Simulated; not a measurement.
Removal energies from the flerovium ion Fl10+, [Rn] 5f14 6d4, by Delta-SCF beside the eigenvalue of the level emptied. Calculated with a radial shooting solver on a logarithmic mesh with Libxc functionals: non-relativistic Kohn-Sham, PBE, spin-polarised, spherical densities, point nucleus. Open shells are filled with parallel spins first.

removed from              final configuration  Delta-SCF (eV)  -eigenvalue (eV)
6d                              [Rn] 5f14 6d3          162.52            154.04
6p                          [Hg] 5f14 6p5 6d4          210.41            201.20
6s            [Xe] 4f14 5d10 5f14 6s1 6p6 6d4          240.97            231.33
5f                              [Rn] 5f13 6d4          283.30            269.10

Run times: 5 timed runs behind this needed 0.26 to 0.27 s of wall time each (median 0.26 s), on one thread (processor not recorded).
